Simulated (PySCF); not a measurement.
Partial charges of GeH3PH2

GeH3PH2, GeH5P.
Z-matrix (Å and degrees, PBE0-D3(BJ)/def2-TZVP geometry), rows numbered from 1:
```
P 
Ge  1  2.3214
H   1  1.4207  2   93.35
H   1  1.4206  2   93.70  3   -93.23
H   2  1.5365  1  108.52  3   168.84
H   2  1.5369  1  108.03  3   -73.12
H   2  1.5375  1  112.90  3    47.71
```

Density: PBE0/pcSseg-2 (PySCF); schemes: Mulliken, IAO, Hirshfeld and ESP-fitted. Isolated species at its PBE0-D3(BJ)/def2-TZVP geometry, gas phase. The calculation is non-relativistic, for germanium too.

Atoms with like bonding are taken together and averaged. Do the Mulliken, IAO, Hirshfeld and ESP-fitted schemes agree on where the charge is highest?

All schemes agree: Mulliken Ge2 (+0.131); IAO Ge2 (+0.311); Hirshfeld Ge2 (+0.240); ESP-fitted Ge2 (+0.282).

At which atom do the 4 schemes differ most?

At P1: from -0.265 (ESP-fitted) to +0.074 e (Mulliken), 0.339 e apart.

What partial charge does each atom carry?

In e; atoms taken as equivalent share a row and are averaged (×n: the atom named and its like, n in all):

```json
{"atom": "P1", "environment": "three-coordinate phosphorus", "Mulliken": "+0.074", "IAO": "-0.074", "Hirshfeld": "-0.014", "ESP-fitted": "-0.265"}
{"atom": "Ge2", "environment": "germanium bonded to P and 3 H", "Mulliken": "+0.131", "IAO": "+0.311", "Hirshfeld": "+0.240", "ESP-fitted": "+0.282"}
{"atom": "H3/H4", "environment": "P–H hydrogen", "Mulliken": "-0.013", "IAO": "-0.004", "Hirshfeld": "-0.011", "ESP-fitted": "+0.091"}
{"atom": "H5/H6/H7", "environment": "Ge–H hydrogen", "Mulliken": "-0.059", "IAO": "-0.077", "Hirshfeld": "-0.068", "ESP-fitted": "-0.067"}
```

Mean size of the charges over all atoms: ESP-fitted 0.133 e, IAO 0.089 e, Hirshfeld 0.069 e, Mulliken 0.058 e. Each set sums to the total charge, 0, to within 0.001 e. The ESP scheme is a least-squares fit of atom-centred charges to the potential on four shells outside the van der Waals surface, with the total charge fixed. The IAO scheme projects the occupied orbitals on a minimal set of polarised atomic orbitals and counts the electrons in each atom's part of it.

Some averages cover members that differ in this geometry: H5/H6/H7, ESP-fitted -0.093 to -0.053 e.

Sum the charges by element, for elements with more than one atom.

| element | atoms | Mulliken | IAO | Hirshfeld | ESP-fitted |
| --- | --- | --- | --- | --- | --- |
| H | 5 | -0.205 | -0.237 | -0.226 | -0.017 |

How many electrons does the Mulliken scheme count on P1?

Z − q = 15 − (+0.074) = 14.926.

The run behind these numbers computed NMR shieldings as well. The run took 20 s wall on Arm Neoverse N1, one thread, shared host with 64 logical CPUs at a one-minute load of 55, and the process peaked at 0.80 GiB of memory.
